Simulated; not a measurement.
Trial structure: [PbH3]−, start shape: trigonal planar.

```xyz
4

Pb     0.0000     0.0000     0.0000
H      1.8678     0.0000     0.0000
H     -0.9339     1.6176     0.0000
H     -0.9339    -1.6176     0.0000
```
Charge -1, spin multiplicity 1.

### Question
Describe the outcome of relaxing it with frozen-core CCSD(T)/def2-TZVPD with def2 ECPs, restricted as run.

### Answer
After 4 energy evaluations the energy has fallen by 6.76 kcal/mol and the intended bonds are there, in a shape that is trigonal planar. The end point (D3h): first-order saddle, 1278i cm⁻¹. The lowest imaginary mode moves mainly H2, H3, H4. The symmetry of the start probably held the run here.
Pushed off the saddle, the structure relaxes by a further 49.4 kcal/mol and now the bonds are those of the previous point, in a shape that is pyramidal, angles summing to 274° (now against before: H–Pb 1.88 against 1.73 Å; sorted bond angles differing by up to 29°). The end point (C3v): minimum.

Final geometry:
Distances (Å): Pb1–H2 1.878, Pb1–H3 1.878, Pb1–H4 1.878; angles (°): H2–Pb1–H3 91.4, H2–Pb1–H4 91.4, H3–Pb1–H4 91.4.

Frozen orbitals beyond the core potentials: 4. Spin–orbit coupling is left out, which matters for heavy atoms. At the first point: The log notes that the restricted HF determinant, a minimum among restricted ones, is lowered by spin polarisation, as is common in HF with low-lying triplets, stretched bonds or diradicals. Bonds are judged by distance (1.2 times the sum of covalent radii, 1.32 for bridging hydrogen, 1.5 where pieces are held stiffly; atoms across a flat four-ring of two O, N, S or halogen bridges, and doubly bridged s-block atoms, are not joined).
